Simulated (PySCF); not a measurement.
Geometry:
| atom | x (Å) | y (Å) | z (Å) |
| --- | --- | --- | --- |
| C1 | 2.805 | -0.083 | -0.312 |
| C2 | 1.406 | -0.344 | 0.237 |
| Si3 | 0.428 | 1.265 | 0.704 |
| Si4 | -1.347 | 0.474 | -0.625 |
| Si5 | -3.430 | 0.030 | 0.276 |
| Si6 | 0.221 | -1.238 | -1.012 |
| H7 | 3.302 | -1.015 | -0.579 |
| H8 | 2.757 | 0.539 | -1.204 |
| H9 | 3.425 | 0.430 | 0.423 |
| H10 | 1.525 | -0.967 | 1.130 |
| H11 | 1.192 | 2.456 | 0.313 |
| H12 | 0.256 | 1.389 | 2.159 |
| H13 | -1.563 | 1.316 | -1.826 |
| H14 | -4.313 | -0.687 | -0.647 |
| H15 | -3.315 | -0.801 | 1.477 |
| H16 | -4.155 | 1.240 | 0.670 |
| H17 | 0.875 | -1.385 | -2.319 |
| H18 | -0.077 | -2.613 | -0.584 |

- GFN2-xTB structure
- shielding tensors at PBE0/pcSseg-1 (GIAO)
- code: PySCF
- in vacuum, no relativistic terms, rapidly exchanging positions averaged, a single conformation

Question: Predict the 2D correlation tables (HSQC, COSY, HMBC).

Answer: 

HSQC (one-bond C–H):
| δH | δC |
| --- | --- |
| 1.68 (H10) | 11.2 (C2) |
| 1.40 (H7/H8/H9) | 21.8 (C1) |

COSY cross peaks (H two or three bonds apart, from the bond graph; peaks can be absent where the dihedral angle is near 90°):
| δH | δH |
| --- | --- |
| 4.67 (H12/H18) | 4.43 (H11/H17) |
| 4.67 (H12/H18) | 4.31 (H13) |
| 4.67 (H12/H18) | 1.68 (H10) |
| 4.43 (H11/H17) | 4.31 (H13) |
| 4.43 (H11/H17) | 1.68 (H10) |
| 4.31 (H13) | 3.63 (H14/H15/H16) |
| 1.68 (H10) | 1.40 (H7/H8/H9) |

HMBC (two and three bonds, from the bond graph):
| δH | δC |
| --- | --- |
| 4.67 (H12/H18) | 21.8 (C1), 11.2 (C2) |
| 4.43 (H11/H17) | 21.8 (C1), 11.2 (C2) |
| 4.31 (H13) | 11.2 (C2) |
| 1.68 (H10) | 21.8 (C1) |
| 1.40 (H7/H8/H9) | 11.2 (C2) |

δ = σ(ref) − σ, references computed at the same level: TMS for ¹H (31.72 ppm) and ¹³C (186.93 ppm).

Shifts are as computed. Against solution values, carbons near 30 ppm lie about +3 ppm off and those near 130 ppm about +5 ppm. Of 1211 compounds with measured shifts, 218 miss one by over three times the rms of a fit or turn the order of signals round; such compounds aren't used in these exercises.

Time and hardware: the PBE0/pcSseg-1 NMR shielding run behind this (18 atoms in its input) took 72 s on one thread of Intel Xeon at 2.7 GHz, with a peak memory of 0.85 GiB. The host was shared with other jobs.
